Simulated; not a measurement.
Reaction (formal exchange of groups at the Si–C bond): `C=C[Si](N)(N)Cl` + `NC=O` → `N[SiH](N)Cl` + `C=CC(N)=O`

Computed with an electronic-structure code on PBE0-D4/def2-TZVP structures; ΔE is electronic, products minus reactants. CCSD(T)/CBS is the MP2 limit (def2-TZVPP, def2-QZVPP) plus CCSD(T) − MP2 in def2-TZVPP, frozen cores. This one scheme is used for every species. DFT in def2-TZVPP. Each species was taken in one conformer, which may not be the lowest.

`C=C[Si](N)(N)Cl`:

Cartesian coordinates in Å:
```
C 0.528 1.651 -1.530
C -0.114 0.559 -1.124
Si 0.068 -0.258 0.532
N -1.483 -0.308 1.226
N 0.665 -1.853 0.582
Cl 1.497 0.834 1.573
H 1.230 2.168 -0.883
H 0.382 2.070 -2.521
H -0.806 0.086 -1.822
H -2.115 0.467 1.106
H -1.622 -0.770 2.111
H 0.117 -2.613 0.215
H 1.653 -2.034 0.535
```

`NC=O`:

Cartesian coordinates in Å:
```
N 0.526 0.318 -0.317
C -0.501 -0.300 0.306
O -0.838 -0.099 1.446
H 1.067 1.002 0.185
H 0.760 0.107 -1.270
H -1.014 -1.028 -0.350
```

`N[SiH](N)Cl`:

Cartesian coordinates in Å:
```
N -0.810 1.101 -0.485
Si 0.129 0.079 0.496
N 0.357 -1.380 -0.341
Cl 1.827 1.199 0.895
H -0.760 2.101 -0.393
H -1.685 0.788 -0.870
H -0.387 -0.298 1.832
H 0.633 -2.211 0.156
H 0.696 -1.378 -1.290
```

`C=CC(N)=O`:

Z-matrix (Å, degrees):
```
C
C 1 1.324
H 1 1.083 2 121.9
H 1 1.085 2 119.5 3 -180.0
C 2 1.490 1 120.4 3 -180.0
H 2 1.087 1 121.1 3 0.0
O 5 1.214 2 123.2 1 -0.0
N 5 1.358 2 114.4 1 180.0
H 8 1.003 5 122.2 2 0.1
H 8 1.005 5 118.5 2 180.0
```

```json
{"species": "`C=C[Si](N)(N)Cl`", "B2PLYP energy (Eh)": "-939.43398"}
{"species": "`NC=O`", "B2PLYP energy (Eh)": "-169.84495"}
{"species": "`N[SiH](N)Cl`", "B2PLYP energy (Eh)": "-862.07017"}
{"species": "`C=CC(N)=O`", "B2PLYP energy (Eh)": "-247.20442"}
```

Problem. Work out ΔE.

Solution. ΔE = (-862.07017) + (-247.20442) − (-939.43398) − (-169.84495) = 0.00434 Eh = +2.7 kcal/mol. CCSD(T)/CBS gives +3.5 kcal/mol.

Largest T1 diagnostic among the species: 0.016.

The D4 term adds +1.6 kcal/mol with B3LYP and +0.9 kcal/mol with PBE0; it sums over pairs of atoms, weighted by their polarisabilities, and B3LYP, whose exchange is more repulsive, gets the larger term. In def2-TZVPP, CCSD(T) changes the Hartree–Fock value by +2.1 kcal/mol (the triples alone add +0.2 kcal/mol) and MP2 changes it by +2.7 kcal/mol.

B3LYP here is the variant with VWN-RPA as its local correlation; programs differ in this.

Wall-clock times of runs on species here (6 to 13 atoms): PBE0-D4/def2-TZVPP single point (4 runs), 0.3 to 5.5 s each on 2 to 4 threads, plus one NVIDIA H100 GPU for one of the runs; PBE0-D4/def2-TZVP relaxation (4 runs), 1.9 to 35 s each on 2 to 4 threads, plus one NVIDIA H100 GPU for one of the runs; MP2/def2-QZVPP single point (3 runs), 5.5 to 30 s each on 2 to 4 threads, plus one NVIDIA H100 GPU for one of the runs; CCSD(T)/def2-TZVPP single point (4 runs), 1.8 s to 1.9 min each on 2 to 4 threads, plus one NVIDIA H100 GPU for one of the runs; PBE0-D4/def2-TZVP vibrational analysis (3 runs), 7 s to 2.4 min each on 2 to 4 threads. They ran on various AMD EPYC and Arm Neoverse processors (where recorded). Some hosts and some GPUs were shared, and the program was a development build.
